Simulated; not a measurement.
Reactions of C4H6O (`C#COCC`).

Gas-phase electronic energies from the program, PBE0-D4/def2-TZVP geometries. CCSD(T)/CBS is the MP2 limit (def2-TZVPP, def2-QZVPP) plus CCSD(T) − MP2 in def2-TZVPP, frozen cores. This one scheme is used for every species, atoms too. For atomizations the MP2-based limit and the directly extrapolated one differ by several kJ/mol either way, and by 10 to 25 for some Ge, Se and Sn compounds, so smaller differences from it don't rank the levels. DFT in def2-TZVPP. B3LYP here is the variant with VWN-RPA as its local correlation; programs differ in this. No spin–orbit coupling; open shells (•) take unrestricted orbitals. Spin–orbit coupling would lower the free atoms: a little for C, O. Each species was taken in one conformer, which may not be the lowest.

```csv
reaction,B3LYP-D4 (eV),PBE-D4 (eV),r2SCAN-D4 (eV),CCSD/CBS(def2) (eV),CCSD(T)/CBS(def2) (eV)
`C#COCC` → `CC#COC`,-0.04,-0.06,-0.02,0.01,0.01
`C#COCC` → 4 C• + 6 H• + O•,46.97,48.38,47.06,46.05,46.84
`C#COCC` + `CN[SiH3]` → `C#CN(C)[SiH3]` + ethanol,-0.38,-0.38,-0.37,-0.40,-0.41
`C#COCC` + H–F → `C#COCF` + CH₄,0.27,0.29,0.25,0.41,0.42
`C#COCC` → `C=C=CCO`,-0.71,-0.76,-0.73,-0.66,-0.67
`C#COCC` → `C#COC` + `[CH2]` (triplet),4.58,4.72,4.44,4.56,4.67
`C#COCC` + `O=CN[SiH3]` → `CN([SiH3])C=O` + `C#COC`,0.43,0.43,0.47,0.49,0.47
`C#COCC` → `CC1(O)C=C1`,0.04,-0.18,-0.14,-0.08,-0.10
`C#COCC` + `BN[SiH3]` → `BN([SiH3])CC` + `C#CO`,0.05,0.00,0.05,0.02,0.00
`C#COCC` + H₂O → `C#CO` + ethanol,0.20,0.17,0.19,0.22,0.23
```

Largest T1 diagnostic: 0.015, for `O=CN[SiH3]`.

Wall-clock times of runs on species here (2 to 15 atoms): PBE-D4/def2-TZVPP single point (18 runs), 0.2 to 6 s each; r2SCAN-D4/def2-TZVPP single point (18 runs), 0.45 to 11 s each; PBE0-D4/def2-TZVP relaxation (18 runs), 0.76 to 71 s each; PBE0-D4/def2-TZVP vibrational analysis (16 runs), 0.8 s to 7.2 min each. They ran on 2 to 4 threads of various AMD EPYC and Arm Neoverse processors (where recorded). Some hosts were shared, so the times are rough. The program was a development build.
